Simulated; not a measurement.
Consider the isomerisation: `C=[CH][Zn][CH]=C` → `C=[C]1C[CH2][Zn]1`.

Calculated with an electronic-structure code (gas phase, PBE0-D4/def2-TZVP geometries, no zero-point term in ΔE). CBS: MP2 limit from def2 TZ/QZ plus the TZ coupled-cluster correction, frozen cores. Functionals use def2-TZVPP. Scalar relativity is left out up to krypton. One conformer a species, not always the lowest.

`C=[CH][Zn][CH]=C`:

Cartesian coordinates in Å:
```
C 2.350 0.069 -1.440
C 1.042 0.093 -1.699
Zn -0.319 0.267 -0.348
C -1.657 0.420 1.030
C -1.848 -0.489 1.987
H 2.750 0.151 -0.432
H 3.099 -0.033 -2.225
H 0.762 0.003 -2.750
H -2.313 1.291 1.061
H -2.611 -0.374 2.756
H -1.256 -1.398 2.059
```

`C=[C]1C[CH2][Zn]1`:

```xyz
11

C     1.991   -0.158   -0.599
C     0.782    0.328   -0.383
C    -0.395   -0.401    0.317
C    -1.690    0.436    0.363
Zn   -0.532    1.806   -0.564
H     2.283   -1.163   -0.291
H     2.754    0.428   -1.098
H    -0.075   -0.644    1.335
H    -0.574   -1.337   -0.221
H    -2.509    0.028   -0.226
H    -2.036    0.678    1.366
```

```json
{"species": "`C=[CH][Zn][CH]=C`", "PBE-D4 energy (Eh)": "-1934.94328"}
{"species": "`C=[C]1C[CH2][Zn]1`", "PBE-D4 energy (Eh)": "-1934.91539"}
```

Question: Work out ΔE.

Answer: ΔE = (-1934.91539) − (-1934.94328) = 0.02789 Eh = +73.2 kJ/mol. CCSD(T)/CBS gives +94.3 kJ/mol.

Largest T1 diagnostic among the species: 0.017.

The D4 term adds −7.1 kJ/mol with B3LYP and −3.6 kJ/mol with PBE0; it sums over pairs of atoms, weighted by their polarisabilities, and B3LYP, whose exchange is more repulsive, gets the larger term. In def2-TZVPP, CCSD(T) changes the Hartree–Fock value by −46.5 kJ/mol (the triples alone add −8.3 kJ/mol) and MP2 by −53.5 kJ/mol.

B3LYP here is the variant with VWN-RPA as its local correlation; programs differ in this.

Wall-clock times of runs on species here (11 atoms): PBE-D4/def2-TZVPP single point (2 runs), 3.1 to 22 s each on 2 to 4 threads, plus one NVIDIA H100 GPU for one of the runs; PBE0-D4/def2-TZVP vibrational analysis, 3.4 min on 4 threads. They ran on AMD EPYC 7R13 or Arm Neoverse V1. The hosts and some GPUs were shared, so the times are rough. The program was a development build.
